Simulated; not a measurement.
The structure below was handed to an optimiser as a first guess. F5OSi2 (intended: SMILES F[Si](F)O[Si](F)(F)F), flat 2D drawing taken as the geometry.

```xyz
8

F      2.9131    -0.9153     0.0000
Si     1.5451    -0.1112     0.0000
F      1.5575     1.4755     0.0000
O      0.1648    -0.8939     0.0000
Si    -1.2031    -0.0898     0.0000
F     -2.5711     0.7143     0.0000
F     -2.0072    -1.4577     0.0000
F     -0.3991     1.2781     0.0000
```
Charge 0, spin multiplicity 2.

Method: PBE/def2-TZVP, unrestricted.

After 10 energy evaluations the energy has fallen by 34.3 kcal/mol and the intended bonds are there. The end point (Cs): saddle of order 2 or more (638i, 193i, 26i cm⁻¹; values under 40i may be noise). The lowest imaginary mode moves mainly Si2, O4, F1, F3. The symmetry of the start probably held the run here.
Pushed off the saddle, the structure relaxes by a further 85.0 kcal/mol and now the bonds are those of the previous point (now against before: O–Si 1.64/1.62 against 1.62/1.73 Å; sorted bond angles differing by up to 70°, as the square-planar Si becomes tetrahedral and the planar radical Si pyramidal). The end point (C1): very flat minimum (lowest mode 6 cm⁻¹; its symmetry is not resolved).

Final geometry:
```xyz
8

F      2.6247    -1.2448    -0.3423
Si     1.8049     0.0209     0.2013
F      2.3313     1.3146    -0.5887
O      0.2269    -0.2188    -0.1887
Si    -1.3455    -0.0167     0.1288
F     -2.1072     0.4000    -1.1948
F     -1.9720    -1.3673     0.6703
F     -1.5630     1.1121     1.2227
```

At the end point <S²> = 0.75. Bonds are judged by distance (1.2 times the sum of covalent radii, 1.32 for bridging hydrogen, 1.5 where pieces are held stiffly; atoms across a flat four-ring of two O, N, S or halogen bridges, and doubly bridged s-block atoms, are not joined).
